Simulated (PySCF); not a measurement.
Order these species by their calculated properties.

All species are isolated and taken at one optimised geometry, non-relativistic unless stated; the electronic structure was computed with PySCF and density fitting.

The conformers computed, where there is a choice (atom-mapped SMILES and torsion angles):
- `[CH3:1][C:2]([NH2:3])[CH:4]([CH3:5])[CH3:6]`: C1–C2–C4–C5 -151°, H–N3–C2–C1 38°, H–N3–C2–C1 167°
- `[CH3:1][CH2:2][O:3][Si:4]([SiH3:5])[O:6][SiH3:7]`: C1–C2–O3–Si4 71°, C2–O3–Si4–Si5 150°, O3–Si4–O6–Si7 12°
- `[O:1]=[C:2][O:3]/[CH:4]=[CH:5]/[C:6]([F:7])([F:8])[F:9]`: O1–C2–O3–C4 0°, C2–O3–C4–C5 0°, C4–C5–C6–F7 120°
- `[CH3:1][C:2]([CH3:3])([NH2:4])[CH:5][CH:6]([F:7])[F:8]`: C1–C2–C5–C6 129°, C2–C5–C6–F7 -83°, H–N4–C2–C1 -60°, H–N4–C2–C1 61°
- `[CH3:1][C:2]([CH3:3])[N:4]([CH3:5])[CH3:6]`: C1–C2–N4–C5 -149°

Question: Rank by isotropic g value, highest first (unrestricted B3LYP/pcH-1, mean-field spin–orbit at GFN2-xTB geometries).
A. `O=[C]O/C=C/C(F)(F)F` [radical]
B. `CCO[Si]([SiH3])O[SiH3]` [radical]
C. `CC(C)(N)[CH]C(F)F` [radical]
D. `C[C](N)C(C)C` [radical]

Answer: D (2.00270), C (2.00225), B (2.00206), A (2.00117).

Question: Rank by smallest rotational constant, lowest first (GFN2-xTB).
A. `CCO[Si]([SiH3])O[SiH3]` [radical]
B. `O=[C]O/C=C/C(F)(F)F` [radical]
C. `C[C](N)C(C)C` [radical]
D. `n1[nH]c(cn1)C`
E. `CC(C)(N)[CH]C(F)F` [radical]
F. `C[C](C)N(C)C` [radical]

Answer: A (0.693 GHz), B (0.780 GHz), E (1.116 GHz), F (2.015 GHz), C (2.271 GHz), D (2.648 GHz).

Question: By how much do the two ends of that ranking differ?

Answer: By 1.955 GHz, between `Cc1cnn[nH]1` and `CCO[Si]([SiH3])O[SiH3]` [doublet state].

Time and hardware: 6 timed runs behind this (inputs of 11 to 18 atoms) took 17 s to 1.7 min of wall time each (median 55 s), on one thread of various Arm Neoverse and Intel Xeon processors. The hosts were shared, so the times are rough.
